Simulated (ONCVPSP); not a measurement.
Logarithmic derivatives: oxygen, ONCV

```
Element                 : O
Generator               : ONCVPSP 4.0.1
Type                    : optimised norm-conserving Vanderbilt (ONCV)
Functional              : LDA (Perdew-Zunger)
Relativity              : scalar-relativistic
Frozen core             : [He]
Valence charge          : 6
Reference configuration : 2s1.75 2p4.25
Partial waves           : 2s: rc 0.65 bohr, ncon 4, nbas 7, qcut 12.2 1/bohr, 2 projectors, debl 2.9 Ha; 2p: rc 1.15 bohr, ncon 3, nbas 7, qcut 10.8 1/bohr, 2 projectors, debl 0.5 Ha
Local potential         : polynomial inside 0.40 bohr (lpopt 5, dvloc0 2 Ha)
Core correction         : Teter function, fcfact 1.5, rcfact 1.5
```

The phase is arctan(r·R′/R) of the radial function R(r), unwrapped; energies in Ha, scanned from -2 to 5 Ha. A pole is an energy at which the radial function vanishes at the test radius. The pseudo phase is shifted by a multiple of π to meet the all-electron one at the reference energy, and phase errors are pseudo minus all-electron; the curves can meet again beyond the range given. Levels narrower than the energy grid can be missing from the lists of poles.

```json
{"channel": "s", "radius (bohr)": "0.66", "reference energy (Ha)": "-0.88", "poles, all-electron": "none", "poles, pseudo": "none", "unbroken range about the reference energy with phases within 0.05 rad": "the whole range", "phase error 1 Ha above the reference energy (rad)": "-0.000"}
{"channel": "p", "radius (bohr)": "1.16", "reference energy (Ha)": "-0.34", "poles, all-electron": "1.54", "poles, pseudo": "1.54", "unbroken range about the reference energy with phases within 0.05 rad": "the whole range", "phase error 1 Ha above the reference energy (rad)": "-0.000"}
```

Note: ghosts flagged at negative energy: s at -366.8 eV; no localised positive-energy state flagged. A true bound ghost makes a file unfit for plane-wave use.

Phases in the p channel:

```tsv
E (Ha)	all-electron	pseudo
-1.98	0.525	0.525
-1.62	0.254	0.253
-1.26	-0.114	-0.114
-0.90	-0.514	-0.514
-0.54	-0.846	-0.846
-0.18	-1.082	-1.082
0.18	-1.245	-1.245
0.54	-1.362	-1.362
0.90	-1.451	-1.451
1.26	-1.522	-1.523
1.62	-1.584	-1.584
1.98	-1.639	-1.639
2.34	-1.692	-1.693
2.70	-1.746	-1.747
3.06	-1.803	-1.804
3.42	-1.868	-1.870
3.78	-1.946	-1.949
4.14	-2.044	-2.050
4.50	-2.176	-2.188
4.86	-2.361	-2.384
```

Run time: the ONCVPSP run behind this took 1.4 s of wall time on one thread (processor not recorded).
